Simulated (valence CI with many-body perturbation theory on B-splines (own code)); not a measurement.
Questions on Ts104+

Level of theory: valence CI with perturbative core correlation (CI+MBPT): three valence electrons over a frozen Dirac-Fock core [Ne], radial functions for each j: 9 s, 9 p, 8 d, 6 f, 3 g, 1 h, with the one-electron correlation potential Σ1, the two-electron term Σ2, the three-electron term Σ3, Breit, model QED; selected CI, second order for the rest, scaled by the run's own slope (own B-spline code, finite nucleus).

No measured spectrum was set against this ion. As an estimate, large intervals hold to a few tenths of a per cent, small ones and those within an open d or f shell to about a per cent. The start configuration was taken from a lighter ion of the sequence.

Levels are named by their leading jj configuration (3d3/2^4 stands for four electrons in 3d with j = 3/2), which in mixed levels can hold well under half, so a name can repeat and another be missing.

Rates and lifetimes use the calculated energies. Strong lines usually hold to 10 to 20 %, long lifetimes can be off by a factor of two.

(1) What is the ground level?

(2) What is the ionisation energy?

(3) Among levels below 8932.3 eV, which E1 lines absorb most strongly from the ground level?

(4) How well does LS coupling describe the low levels?

(5) Where does the other parity begin?

(6) What are the static dipole polarisabilities of the lowest levels?

Results:

(1) (3s^2 3p1/2) J=1/2, composition 100 % 3s2.3p 2P°, g = 0.605.

(2) 22239 eV.

(3) to (3s^2 3d3/2) J=3/2 at 0.2851 nm, f = 1.14; to (3s 3p1/2 3p3/2) J=1/2 at 0.2903 nm, f = 0.433; to (3s 3p1/2 3p3/2) J=3/2 at 0.2919 nm, f = 0.193.

(4) Among the lowest 20 levels the leading LS term, summed over configurations, holds 60 % on average. For single configurations the figures are 57 % in LS and 94 % in jj coupling. Terms mix most in the J = 3/2 level at 4673.7 eV, where the leading one holds 37 %.

(5) At (3s 3p1/2^2) J=1/2, 326.6 eV.

(6) (3s^2 3p1/2) J=1/2 0.000211 bohr³, of which the core gives 5.07e-06.

Timing: the run behind this took 15 s (wall time) on one thread of Arm Neoverse V2. The host was shared with other jobs, which can slow a run.
